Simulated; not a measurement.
Reactions of CH9AlBNSi, SMILES `BN([SiH3])[CH2][AlH2]`.

Gas-phase electronic energies from the program, PBE0-D4/def2-TZVP geometries. CBS: MP2 limit from def2 TZ/QZ plus the TZ coupled-cluster correction, frozen cores. This one scheme is used for every species, atoms too. Open shells (•) are unrestricted, without spin–orbit coupling. Spin–orbit coupling would lower the free atoms: a little for Al, B, C, Si. For Ge, Se outer-core shells are correlated without core-valence functions, so the limit isn't a true one: a few kJ/mol of doubt a bond, and 10 to 20 or more in all where bonds break to atoms. Scalar relativity is left out up to krypton. Each species was taken in one conformer, which may not be the lowest. Close contacts that the SMILES don't draw, and that count in the energies: H···Al 1.95 Å in `BN([SiH3])[CH2][AlH2]`; H···Al 1.86 Å in `N[SiH2]B[CH2][AlH2]`.

| reaction | CCSD/CBS(def2) (eV) | CCSD(T)/CBS(def2) (eV) |
| --- | --- | --- |
| `BN([SiH3])[CH2][AlH2]` + H₂Se → `[AlH2][SeH]` + `BN(C)[SiH3]` | -1.27 | -1.24 |
| `BN([SiH3])[CH2][AlH2]` + `N=CO` → `O/C=N/[CH2][AlH2]` + `BN[SiH3]` | 0.17 | 0.20 |
| `BN([SiH3])[CH2][AlH2]` → `N[SiH2]B[CH2][AlH2]` | 0.28 | 0.23 |
| `BN([SiH3])[CH2][AlH2]` + H₂ → `BN(C)[SiH3]` + `[AlH3]` | -0.12 | -0.04 |
| `BN([SiH3])[CH2][AlH2]` → Al• + B• + C• + 9 H• + N• + Si• | 47.62 | 48.17 |
| `BN([SiH3])[CH2][AlH2]` + `N[SiH2][GeH3]` → `[AlH2][NH][SiH2][GeH3]` + `BN(C)[SiH3]` | -1.06 | -1.04 |
| `BN([SiH3])[CH2][AlH2]` + CH₄ → `BN([SiH3])CC` + `[AlH3]` | 0.55 | 0.59 |
| `BN([SiH3])[CH2][AlH2]` + `CC(C)(C)O` → `CC(C)(C)[O][AlH2]` + `BN(C)[SiH3]` | -1.35 | -1.31 |
| `BN([SiH3])[CH2][AlH2]` + `NCS` → `NC[S][AlH2]` + `BN(C)[SiH3]` | -1.12 | -1.10 |
| `BN([SiH3])[CH2][AlH2]` + `COB[SiH3]` → `CO[B]([AlH2])[SiH3]` + `BN(C)[SiH3]` | 0.52 | 0.53 |

Largest T1 diagnostic: 0.018, for Al•.

Wall times of runs on species here (2 to 17 atoms): PBE0-D4/def2-TZVP relaxation (20 runs), 0.15 s to 2.8 min each on 2 to 4 threads, plus one NVIDIA H100 GPU for one of the runs; PBE0-D4/def2-TZVP vibrational analysis (14 runs), 0.15 s to 7.2 min each on 2 to 4 threads. They ran on various AMD EPYC, Arm Neoverse and Intel Xeon processors (where recorded). Some hosts and some GPUs were shared with other jobs. The program was a development build.
